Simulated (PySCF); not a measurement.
All values are calculated (PySCF 2.14): shielding tensors at PBE0/pcSseg-1 (GIAO), PBE0-D3(BJ)/def2-SVP structure. Non-relativistic Hamiltonian, single conformer, one averaged value for each set of equivalent atoms, gas phase.

Shifts are taken against calculated references (same method and geometry level): $^{1}$H (σref 31.27), $^{13}$C (σref 184.41) vs TMS. Acid and N–H amide carbonyl carbons lie up to 10 ppm further downfield in solution (hydrogen bonding). Shifts are as computed. Against solution values, carbons near 30 ppm lie about +2 ppm off and those near 130 ppm about +5 ppm; carbons on Cl a further +5 ppm. Of 1211 compounds with measured shifts, 218 miss one by over three times the rms of a fit or turn the order of signals round; such compounds aren't used in these exercises. Carbons bonded to Cl come out too deshielded. OH and NH positions are gas-phase values without hydrogen bonding to other molecules.

Q: Order these molecules by the shift of their most deshielded carbon-bound hydrogen, lowest δ first.
A. N#CCC(F)(F)F
B. C=C(Cl)C(=O)O
C. C=C(F)C(C)=O

A: A (2.73 ppm, hydrogen on an sp3 CH2 α to a nitrile), C (5.92 ppm, hydrogen on a β carbon of a C=C–C=O unit), B (6.87 ppm, hydrogen on a β carbon of a C=C–C=O unit).

Q: Order these molecules by the shift of their most shielded carbon-bound hydrogen, lowest δ first.
A. F[C@@H]1C=COC1
B. C=C(Cl)C(=O)O
C. N#CCC(F)(F)F
D. C=C(F)C(C)=O
E. O=C(O)/C=C\Cl

A: D (2.26 ppm, hydrogen on a methyl carbon α to a carbonyl), C (2.73 ppm, hydrogen on an sp3 CH2 α to a nitrile), A (4.02 ppm, hydrogen on an sp3 CH2 bonded to O), E (5.98 ppm, hydrogen on an α carbon of a C=C–C=O unit), B (6.38 ppm, hydrogen on a β carbon of a C=C–C=O unit).

Q: How many $^{13}$C and $^{1}$H signals does each give (equivalence by symmetry and fast rotation, but not about amide C–N or C=N bonds)? `F[C@@H]1C=COC1`, `N#CCC(F)(F)F`, `C=C(Cl)C(=O)O`, `O=C(O)/C=C\Cl`, `C=C(F)C(C)=O`

A: F[C@@H]1C=COC1: 4 C, 5 H; N#CCC(F)(F)F: 3 C, 1 H; C=C(Cl)C(=O)O: 3 C, 3 H; O=C(O)/C=C\Cl: 3 C, 3 H; C=C(F)C(C)=O: 4 C, 3 H.

Time and hardware: 5 timed runs behind this (PBE0/pcSseg-1 NMR shielding; inputs of 9 to 11 atoms) took 8.7 to 12 s of wall time each (median 10 s), on one thread of AMD EPYC 9R14 or Arm Neoverse V1 (where recorded). Some hosts were shared, so the times are rough.
